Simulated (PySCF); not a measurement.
Several species in one continuum solvent.

Computed with PySCF at wB97X-D/pcSseg-2, non-relativistic, each on one gas-phase PBE0-D3(BJ)/def2-TZVP geometry that isn't relaxed in the solvent. The solvent is an IEF-PCM continuum (van der Waals radii × 1.2). Specific hydrogen bonds and non-electrostatic terms are outside this model.

**Question.** Order them by E(solvent) − E(gas) in chloroform (ε = 4.711), most negative first (kJ/mol).
A. `[O:1]=[PH2:2][OH:3]` with O1–P2–O3–H -16°
B. 2,4-difluoropyridine (`n1ccc(cc1F)F`)
C. `ClC1CC1`
D. 3,5-difluoropyridine (`Fc1cncc(F)c1`)

**Answer.** A (-31.2), B (-14.3), D (-12.9), C (-8.3).

```
      SMILES  charge  ΔE (kJ/mol)  polarisation term (kJ/mol)  HOMO shift (eV)  dipole gas (D)  dipole solvent (D)  atoms
    O=[PH2]O       0        -31.2                       -34.7            +0.02            2.47                2.99      6
Fc1ccnc(F)c1       0        -14.3                       -16.2            +0.14            2.09                2.63     11
Fc1cncc(F)c1       0        -12.9                       -14.2            +0.12            0.94                1.28     11
     ClC1CC1       0         -8.3                        -9.3            -0.01            2.01                2.45      9
```

The polarisation term is half the interaction of the solute with the induced surface charges.

wB97X-D is run here without its empirical dispersion term; that term would change no orbital, density or response property at a fixed geometry.

Run times: 8 timed runs behind this (wB97X-D/pcSseg-2 NMR shielding; inputs of 6 to 11 atoms) needed 12 to 62 s of wall time each (median 39 s), on one thread of various Arm Neoverse processors. The hosts were shared with other jobs, which can slow a run.
